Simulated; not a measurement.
Reaction (ligand exchange at the Si–O bond): `[CH3][AlH][O][SiH2]C` + `BN[SiH3]` → `BN([SiH3])[SiH2]C` + `[CH3][AlH][OH]`

Isolated molecules relaxed with PBE0-D4/def2-TZVP; ΔE leaves out vibrations. CBS: MP2 limit from def2 TZ/QZ plus the TZ coupled-cluster correction, frozen cores. DFT in def2-TZVPP. Each species was taken in one conformer, which may not be the lowest.

(1) Is it downhill or uphill in electronic energy at CCSD(T)/CBS, and by how much? (An estimate is asked.)

(2) What do these levels give: r2SCAN-D4, PBE0-D4, ωB97X-V, PBE0, CCSD/def2-TZVPP, SCS-MP2/def2-QZVPP? (An estimate is asked.)

Largest T1 diagnostic among the species: 0.012.

Answers

(1) Computed: Uphill: ΔE = +65.2 kJ/mol.

(2) Computed: r2SCAN-D4 68.2, PBE0-D4 63.6, ωB97X-V 67.9, PBE0 67.9, CCSD/def2-TZVPP 69.6, SCS-MP2/def2-QZVPP 68.6 kJ/mol.

In def2-TZVPP, CCSD(T) changes the Hartree–Fock value by −23.4 kJ/mol (the triples alone add −3.7 kJ/mol) and MP2 changes it by −25.6 kJ/mol. The D4 term adds −8.2 kJ/mol with B3LYP and −4.3 kJ/mol with PBE0; it sums over pairs of atoms, weighted by their polarisabilities, and B3LYP, whose exchange is more repulsive, gets the larger term.

B3LYP here is the variant with VWN-RPA as its local correlation; programs differ in this.

Wall times of runs on species here: PBE0-D4/def2-TZVP vibrational analysis (3 runs), 32 to 98 s each. They ran on 2 to 4 threads of AMD EPYC 7R13 or Arm Neoverse V2 (where recorded), plus one NVIDIA H100 GPU for one of the runs. Some shared hosts and GPUs; development build.
